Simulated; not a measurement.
Values are calculated unless marked as measured or tabulated.
Ionisation ladder of oxygen, from O I to O VIII. Each ion is in the ground configuration listed by NIST, and IE = E(next ion) - E(this ion), with E = 0 for the bare nucleus. Code: a radial shooting solver on a logarithmic mesh with Libxc functionals. Model: non-relativistic Kohn-Sham, LDA (Slater exchange, Perdew-Wang correlation), spin-unpolarised, spherical densities, point nucleus.

species,configuration,"IE, Delta-SCF (eV)",<r> HOMO (bohr),"IE, NIST (eV)",kind,error (eV)
O I,[He] 2s2 2p4,16.593,1.26,13.618,exp.,+2.975
O II,[He] 2s2 2p3,33.720,1.11,35.121,exp.,-1.401
O III,[He] 2s2 2p2,53.974,1.00,54.936,semi-emp.,-0.961
O IV,[He] 2s2 2p1,76.961,0.918,77.414,exp.,-0.452
O V,[He] 2s2,113.72,0.934,113.90,exp.,-0.2
O VI,[He] 2s1,136.16,0.898,138.12,semi-emp.,-2.0
O VII,[He],743.67,0.198,739.33,theory,+4.3
O VIII,1s1,851.65,0.190,871.41,theory,-19.8

Reference values: NIST Atomic Spectra Database (exp. = measured, semi-emp. = semi-empirical, theory = theoretical value adopted there). The ionisation energy per charge of the ion left behind rises most, in proportion, at O VII ([He]), from 22.694 to 106.24 eV. Against the entries that are not theoretical the mean signed error is +2.3 % and the largest +21.8 %. Spin polarisation and multiplet splitting are left out, so open shells lie too high by an amount that depends on their filling.

Beside tabulated values, note that spin-unpolarised runs miss the spin-polarisation part of the exchange energy of open shells.

Time and hardware: 8 timed runs behind this took 0.03 to 0.05 s of wall time each (median 0.04 s), on one thread (processor not recorded).
